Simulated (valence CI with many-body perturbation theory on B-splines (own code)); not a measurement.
Sg⁷⁴⁺: fill in the table

Calculated by configuration interaction combined with many-body perturbation theory (CI+MBPT): four valence electrons over a frozen Dirac-Fock core [Ar] 3d10, a basis of 11 s, 11 p, 9 d, 7 f, 5 g, 2 h, 1 i functions for each j, with the one-electron correlation potential Σ1 (screened to all orders), the two-electron term Σ2, the three-electron term Σ3, Breit, model QED; selected single and double excitations, second order for the rest (own B-spline code, finite nucleus).

The last digits are not significant, and no measured levels were compared; by estimate large intervals hold to a few tenths of a per cent, small ones and those within an open d or f shell to about a per cent.

```tsv
Level	E (× 10³ cm⁻¹)
(4s^2 4p1/2^2) J=0	0.00
(4s^2 4p1/2 4p3/2) J=1	5506.8
(4s^2 4p1/2 4p3/2) J=2	5560.1
(4s 4p1/2^2 4p3/2) J=2	?
(4s 4p1/2^2 4p3/2) J=1	7242.9
(4s^2 4p1/2 4d3/2) J=2	?
(4s^2 4p1/2 4d3/2) J=1	7958.0
(4s^2 4p1/2 4d5/2) J=2	8876.0
(4s^2 4p1/2 4d5/2) J=3	8893.9
(4s 4p1/2^2 4d3/2) J=1	9261.1
(4s 4p1/2^2 4d3/2) J=2	?
(4s 4p1/2^2 4d5/2) J=3	10409
(4s 4p1/2^2 4d5/2) J=2	10517
(4s^2 4p3/2^2) J=2	?
(4s^2 4p1/2 4f5/2) J=3	11186
(4s^2 4p3/2^2) J=0	11235
(4s^2 4p1/2 4f5/2) J=2	?
(4s^2 4p1/2 4f7/2) J=3	?
(4s^2 4p1/2 4f7/2) J=4	11580
(4s 4p1/2 4p3/2^2) J=2 [a]	12490
```

Levels are named by their leading jj configuration (3d3/2^4 stands for four electrons in 3d with j = 3/2), which in mixed levels can hold well under half, so a name can repeat and another be missing. Letters in brackets count levels of one name in rising energy.

Question: The levels stand in rising order. What does the calculation give for the missing energies?

Answer: (4s 4p1/2^2 4p3/2) J=2 7057.4; (4s^2 4p1/2 4d3/2) J=2 7693.3; (4s 4p1/2^2 4d3/2) J=2 9317.8; (4s^2 4p3/2^2) J=2 11103; (4s^2 4p1/2 4f5/2) J=2 11287; (4s^2 4p1/2 4f7/2) J=3 11575.

Cost: the calculation behind this took 3 min (wall time) on one thread of Arm Neoverse V2. The host was shared with other jobs.
